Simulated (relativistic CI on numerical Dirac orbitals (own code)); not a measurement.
Computed by Dirac-Coulomb-Breit CI, separate exchange-only KLI orbitals for each configuration, model QED, unscaled Slater integrals (own radial code, finite nucleus).

The strongest absorption lines from the ground level of an ion, among the configurations computed and to levels below about 2750 eV (vacuum wavelength in Å, gf): 11.516 (0.0053), 11.571 (0.0061), 11.612 (0.0023), 15.250 (1.6), 15.565 (0.013), 15.611 (1.7), 16.129 (0.012), 16.675 (0.42).

(1) Which ion is it?
A. Cf⁷⁴⁺
B. Rf⁸⁰⁺
C. Cf⁷⁶⁺
D. Rn⁶²⁺

Answers

(1) A. Cf⁷⁴⁺ has 24 electrons and the ground level 3s2.3p6.3d6 3F_4; the strongest line goes to 3s2.3p5.3d7 3F°_4. The pattern of lines fixes the number of electrons, and along that sequence the line energies rise steadily with the charge (about as its square where n changes within one kind of shell, about linearly where n is kept but much faster in heavy ions where fine structure, which grows about as Z⁴, sets the gap, and irregularly where shells cross), which fixes Z. Configurations outside the model, such as inner-shell arrays, can give stronger lines. At this charge energies of transitions that change n are usually good to better than 1 %, and those within a shell (Δn = 0) to a few per cent.

LS names give the leading component of a level, which can be under half, so a name can repeat, a term be missing and a line seem to break the LS rules.

Run time: the run behind this took 2.2 s of wall time on one thread (processor not recorded).
